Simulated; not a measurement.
Reactions of CH4N2S, SMILES `N=C(N)S`.

Gas-phase electronic energies from the program, PBE0-D4/def2-TZVP geometries. CCSD(T)/CBS is the MP2 limit (def2-TZVPP, def2-QZVPP) plus CCSD(T) − MP2 in def2-TZVPP, frozen cores. This one scheme is used for every species, atoms too. DFT in def2-TZVPP. No spin–orbit coupling; open shells (•) take unrestricted orbitals. Spin–orbit coupling would lower the free atoms: a little for C, S. Elements past krypton have def2 core potentials. Bonds to I are less sure, by a few kJ/mol each and by 10 to 20 or more in all where they break to atoms, as the def2 sets lack core-valence functions. Each species was taken in one conformer, which may not be the lowest.

```json
{"reaction": "`N=C(N)S` → `NC(N)=S`", "CCSD(T)/CBS(def2) (eV)": "-0.56"}
{"reaction": "`N=C(N)S` + HI → `N=C(S)I` + NH₃", "CCSD(T)/CBS(def2) (eV)": "0.29"}
{"reaction": "`N=C(N)S` → C• + 4 H• + 2 N• + S•", "CCSD(T)/CBS(def2) (eV)": "?"}
{"reaction": "`N=C(N)S` + `O[SiH3]` → `N=C(S)[SiH2]O` + NH₃", "CCSD(T)/CBS(def2) (eV)": "-0.27"}
{"reaction": "`N=C(N)S` + H₂O → `N=C(N)O` + H₂S", "CCSD(T)/CBS(def2) (eV)": "?"}
{"reaction": "`N=C(N)S` + NH₃ → `N=C(N)N` + H₂S", "CCSD(T)/CBS(def2) (eV)": "-0.14"}
```

**Question.** Fill in the missing values. (Best estimate.)

**Answer.** The calculation gave: `N=C(N)S` → C• + 4 H• + 2 N• + S•: +29.66 eV; `N=C(N)S` + H₂O → `N=C(N)O` + H₂S: -0.04 eV.

Largest T1 diagnostic: 0.016, for `NC(N)=S`.

Wall times of runs on species here (2 to 10 atoms): PBE0-D4/def2-TZVPP single point (11 runs), 0.2 to 3.3 s each; PBE0-D4/def2-TZVP vibrational analysis (10 runs), 0.8 to 97 s each. They ran on 2 to 4 threads of various AMD EPYC, Arm Neoverse and Intel Xeon processors (where recorded). Some hosts were shared with other jobs. The program was a development build.
